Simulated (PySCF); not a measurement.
Several orderings of computed values.

All species are isolated and taken at one optimised geometry, non-relativistic unless stated; the electronic structure was computed with PySCF and density fitting.

The conformers computed, where there is a choice (atom-mapped SMILES and torsion angles):
- `[CH3:1][O+:2]([CH3:3])[BH2-:4][CH2:5][SiH3:6]`: C1–O2–B4–C5 -70°, O2–B4–C5–Si6 179°
- `[CH3:1][N:2]([CH3:3])[GaH2-:4][AsH3+:5]`: C1–N2–Ga4–As5 -89°
- `[O:1]=[C:2]([OH:3])[CH:4]1[CH2:5][O:6][CH2:7]1`: O1–C2–C4–C5 88°, H–O3–C2–O1 -1°
- `[CH3:1][C:2](=[O:3])[O:4][C:5]([CH3:6])=[O:7]`: C1–C2–O4–C5 -179°, C2–O4–C5–C6 180°

The conformers of `O=C1OCCCO1` aren't listed.

Question: Rank by HOMO–LUMO gap, lowest first (PBE0/def2-SVPD at PBE0-D3(BJ)/def2-SVP geometries).
A. `O=C1OCCCO1`
B. `C[O+](C)[BH2-]C[SiH3]`
C. `C[N](C)[GaH2-][AsH3+]`
D. `O=C(O)C1COC1`
E. `CC(=O)OC(C)=O`

Answer: C (5.49 eV), E (6.94 eV), D (7.22 eV), B (8.03 eV), A (8.60 eV).

Question: By how much do the two ends of that ranking differ?

Answer: By 3.11 eV, between `O=C1OCCCO1` and `C[N](C)[GaH2-][AsH3+]`.

Question: Rank by lowest singlet excitation, highest first (TDDFT PBE0/def2-SVPD at PBE0-D3(BJ)/def2-SVP geometries).
A. `CC(=O)OC(C)=O`
B. `O=C1OCCCO1`
C. `C[O][Cu]<-[NH3]`
D. `O=C(O)C1COC1`
E. `C[O+](C)[BH2-]C[SiH3]`

Answer: E (7.07 eV), B (6.91 eV), D (5.84 eV), A (4.92 eV), C (3.34 eV).

Question: By how much do the two ends of that ranking differ?

Answer: By 3.73 eV, between `C[O+](C)[BH2-]C[SiH3]` and `C[O][Cu]<-[NH3]`.

Question: Rank by HOMO energy, lowest first (PBE0/def2-SVPD at PBE0-D3(BJ)/def2-SVP geometries).
A. `C[O][Cu]<-[NH3]`
B. `O=C(O)C1COC1`
C. `O=C1OCCCO1`
D. `C[O+](C)[BH2-]C[SiH3]`
E. `C[N](C)[GaH2-][AsH3+]`

Answer: C (-8.44 eV), D (-7.79 eV), B (-7.57 eV), E (-5.85 eV), A (-5.29 eV).

Question: Give the two extremes of that set in hartree.

Answer: `O=C1OCCCO1`: -0.310 Eh; `C[O][Cu]<-[NH3]`: -0.194 Eh.

Question: Rank by dipole moment, lowest first (PBE0/def2-SVPD at PBE0-D3(BJ)/def2-SVP geometries).
A. `CC(=O)OC(C)=O`
B. `C[O+](C)[BH2-]C[SiH3]`
C. `O=C(O)C1COC1`
D. `C[N](C)[GaH2-][AsH3+]`
E. `[H][Ga]([CH3])[CH3]`

Answer: E (0.62 D), D (1.99 D), C (2.55 D), A (4.60 D), B (5.68 D).

Question: Give the two extremes of that set in atomic units.

Answer: `[H][Ga]([CH3])[CH3]`: 0.24 au; `C[O+](C)[BH2-]C[SiH3]`: 2.24 au.

Question: Rank by electronic spatial extent ⟨r²⟩ about the centre of nuclear charge, lowest first (PBE0/def2-SVPD at PBE0-D3(BJ)/def2-SVP geometries).
A. `C[O+](C)[BH2-]C[SiH3]`
B. `O=C(O)C1COC1`
C. `C[N](C)[GaH2-][AsH3+]`
D. `[CH3][GaH][CH3]`
E. `O(C(=O)C)C(C)=O`
F. `C[O][Cu]<-[NH3]`

Answer: D (369 bohr²), F (580 bohr²), B (729 bohr²), E (824 bohr²), A (1198 bohr²), C (1341 bohr²).

Question: By how much do the two ends of that ranking differ?

Answer: By 972 bohr², between `C[N](C)[GaH2-][AsH3+]` and `[H][Ga]([CH3])[CH3]`.

Question: Rank by lowest triplet excitation (Tamm–Dancoff), lowest first (TDA PBE0/def2-SVPD at PBE0-D3(BJ)/def2-SVP geometries).
A. `C[O][Cu]<-[NH3]`
B. `C[O+](C)[BH2-]C[SiH3]`
C. `CC(=O)OC(C)=O`
D. `C[N](C)[GaH2-][AsH3+]`
E. `O=C1OCCCO1`
F. `[H][Ga]([CH3])[CH3]`

Answer: A (3.16 eV), D (3.95 eV), C (4.42 eV), F (4.88 eV), E (6.45 eV), B (6.94 eV).

Question: Give the two extremes of that set in kJ/mol.

Answer: `C[O][Cu]<-[NH3]`: 305 kJ/mol; `C[O+](C)[BH2-]C[SiH3]`: 670 kJ/mol.

Run times: 7 timed runs behind this (TDDFT PBE0/def2-SVPD; inputs of 10 to 19 atoms) took 9.7 s to 4.4 min of wall time each (median 65 s), on one thread of Arm Neoverse N1 or Intel Xeon at 2.5 GHz (where recorded). Some hosts were shared, so the times are rough.
